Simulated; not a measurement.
Reaction (ligand exchange at a B–C bond): `BC(=C)[SiH2][SiH3]` + `CC(O)[SeH]` → `B[Se]C(C)O` + `C=C[SiH2][SiH3]`

Calculated with an electronic-structure code (gas phase, PBE0-D4/def2-TZVP geometries, no zero-point term in ΔE). CCSD(T)/CBS adds triple-zeta CCSD(T) − MP2 to the extrapolated MP2 energy (def2 sets, frozen cores). DFT in def2-TZVPP. B3LYP here is the variant with VWN-RPA as its local correlation; programs differ in this. For Se outer-core shells are correlated without core-valence functions, which leaves a few kJ/mol of doubt a bond. Scalar relativity is left out up to krypton. Each species was taken in one conformer, which may not be the lowest.

**Question.** Is it downhill or uphill in electronic energy at CCSD(T)/CBS, and by how much? (Estimate.)

**Answer.** The program gave: Downhill: ΔE = -89.2 kJ/mol.

**Question.** What do these levels give: PBE-D4, r2SCAN-D4, PBE0-D4, B3LYP-D4, ωB97X-V, ωB97M-V, r2SCAN, MP2/def2-TZVPP, SCS-MP2/def2-TZVPP, CCSD(T)/def2-TZVPP, HF/def2-QZVPP, MP2/def2-QZVPP? (Estimate.)

**Answer.** Computed: PBE-D4 -95.7, r2SCAN-D4 -94.9, PBE0-D4 -90.4, B3LYP-D4 -86.3, ωB97X-V -83.3, ωB97M-V -83.8, r2SCAN -95.4, MP2/def2-TZVPP -89.5, SCS-MP2/def2-TZVPP -85.6, CCSD(T)/def2-TZVPP -88.5, HF/def2-QZVPP -72.8, MP2/def2-QZVPP -89.4 kJ/mol.

Largest T1 diagnostic among the species: 0.013.

From PBE to PBE0 (25 % exact exchange), in def2-TZVPP and without D4, ΔE moves by +5.5 kJ/mol. In def2-TZVPP, CCSD(T) changes the Hartree–Fock value by −14.4 kJ/mol (the triples alone add −2.8 kJ/mol) and MP2 changes it by −15.4 kJ/mol.

Wall-clock times of runs on species here (10 to 14 atoms): PBE-D4/def2-TZVPP single point (4 runs), 1.9 to 4.2 s each; r2SCAN-D4/def2-TZVPP single point (4 runs), 2.9 to 8 s each; MP2/def2-QZVPP single point (4 runs), 16 to 57 s each; CCSD(T)/def2-TZVPP single point (4 runs), 47 s to 17 min each. They ran on 4 threads of Arm Neoverse V1 or Arm Neoverse V2 (where recorded). Some hosts were shared, so the times are rough. The program was a development build.
